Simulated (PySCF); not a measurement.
Mean harmonic wavenumber (cm⁻¹) of eight boron compounds: PBE-D3(BJ) beside PBE0-D3(BJ), computed with PySCF for isolated molecules in the bases named; differences from unrounded values. The eight are the first of their class met in an unordered collection, after screening for sound electronic states; none was chosen by its value. Each level has its own optimised geometry.

```
molecule                                                                                                                            basis  PBE0-D3(BJ)  PBE-D3(BJ)  difference
-------------------------------------------------------------------------------------------------------------------------------  --------  -----------  ----------  ----------
C₃H₅BO₃, SMILES OB(O)C1=COC1                                                                                                     def2-SVP         1301        1250         -51
C3H9BO, SMILES CB(OC)C                                                                                                           def2-SVP         1465        1419         -46
C3H5BO2, SMILES OB1CC=CO1                                                                                                        def2-SVP         1373        1324         -49
B(CCH)(Cl)(OMe) (C₃H₄BClO), SMILES ClB(OC)C#C                                                                                    def2-SVP         1243        1199         -43
B(H)(OAc)(OH) (C2H5BO3), SMILES CC(=O)OBO                                                                                        def2-SVP         1310        1261         -48
B(Cl)(OH)(OEt) (C2H6BClO2), SMILES CCOB(O)Cl                                                                                     def2-SVP         1355        1308         -47
B(H)(NHMe)(OMe) (C2H8BNO), SMILES CNBOC                                                                                          def2-SVP         1485        1434         -50
B(Me)2(OH)(NH3) (C2H10BNO), SMILES CB(O)C.N (of its parts, which are bonded in the computed structure), neutral, multiplicity 1  def2-SVP         1486        1437         -49
```

PBE-D3(BJ) lies below PBE0-D3(BJ) in 8 and above it in 0 of the eight; the mean signed difference is -48 and the largest -51 cm⁻¹.
